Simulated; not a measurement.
Task: At, 85 electrons, occupied as [Hg] 6p5. Method: Dirac Kohn-Sham, PBE, spin-unpolarised, spherical densities, finite nucleus; open shells fill j = l - 1/2 first; Fermi nuclear charge, rms radius 5.5391 fm; computed with a radial shooting solver on a logarithmic mesh with Libxc functionals. Some entries of the table are withheld. Estimate them.

orbital  occ.  eigenvalue (hartree)  <r> (bohr)  <r^2> (bohr^2)
1s1/2       2             -3515.837     0.01529       0.0003254
2s1/2       2                   (1)     0.06359        0.004856
2p1/2       2             -612.7358     0.05196             (2)
2p3/2       4             -517.1989     0.06126             (3)
3s1/2       2             -155.3413      0.1653         0.03142
3p1/2       2             -144.3566      0.1559         0.02844
3p3/2       4             -122.8203      0.1728         0.03470
3d3/2       4             -104.8170      0.1498         0.02633
3d5/2       6             -100.2877      0.1548         0.02801
4s1/2       2             -36.56806         (4)          0.1490
4p1/2       2             -31.73351      0.3633             (5)
4p3/2       4             -26.35556      0.3983             (6)
4d3/2       4             -18.49008      0.4000          0.1847
4d5/2       6             -17.48706      0.4110          0.1948
4f5/2       6              -7.23866      0.4149          0.2044
4f7/2       8              -7.00002      0.4208          0.2102
5s1/2       2                   (7)      0.7897          0.6981
5p1/2       2              -5.07958      0.8349          0.7845
5p3/2       4              -3.98477      0.9206          0.9539
5d3/2       4              -1.52319         (8)           1.397
5d5/2       6              -1.37951         (9)           1.495
6s1/2       2              -0.69942       1.962           4.342
6p1/2       2              -0.32003       2.382           6.510
6p3/2       3              -0.21215       2.769           8.853

Result: 
(1) 2s1/2 eigenvalue (hartree): -636.8185
(2) 2p1/2 <r^2> (bohr^2): 0.003395
(3) 2p3/2 <r^2> (bohr^2): 0.004571
(4) 4s1/2 <r> (bohr): 0.3632
(5) 4p1/2 <r^2> (bohr^2): 0.1503
(6) 4p3/2 <r^2> (bohr^2): 0.1803
(7) 5s1/2 eigenvalue (hartree): -6.80826
(8) 5d3/2 <r> (bohr): 1.103
(9) 5d5/2 <r> (bohr): 1.140

Cost: the calculation behind this took 0.22 s (wall time) on one thread (processor not recorded).
